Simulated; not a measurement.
The same hydrogenolysis along the group O, S, Se.

Computed with an electronic-structure code on PBE0-D4/def2-TZVP structures; ΔE is electronic, products minus reactants. CCSD(T)/CBS is the MP2 limit (def2-TZVPP, def2-QZVPP) plus CCSD(T) − MP2 in def2-TZVPP, frozen cores. This one scheme is used for every species. Functionals use def2-TZVPP. For Se outer-core shells are correlated without core-valence functions, which leaves a few kJ/mol of doubt a bond. Scalar relativity is left out up to krypton. Each species was taken in one conformer, which may not be the lowest. Close contacts that the SMILES don't draw, and that count in the energies: H···Si 1.63 Å in `O[SiH]1C[SiH2]1`.

```tsv
reaction	CCSD/CBS(def2) (kJ/mol)	PBE0-D4 (kJ/mol)	ωB97M-V (kJ/mol)	CCSD(T)/CBS(def2) (kJ/mol)
`O[SiH]1C[SiH2]1` + H₂ → `C1[SiH2][SiH2]1` + H₂O	33	32	50	36
`S[SiH]1C[SiH2]1` + H₂ → `C1[SiH2][SiH2]1` + H₂S	34	41	37	39
`[SeH][SiH]1C[SiH2]1` + H₂ → `C1[SiH2][SiH2]1` + H₂Se	43	48	43	48
```

Largest T1 diagnostic: 0.014, for `O[SiH]1C[SiH2]1`.

Wall-clock times of runs on species here: MP2/def2-QZVPP single point (4 runs), 18 to 29 s each. They ran on 2 to 4 threads of various AMD EPYC and Arm Neoverse processors. Shared hosts; development build.
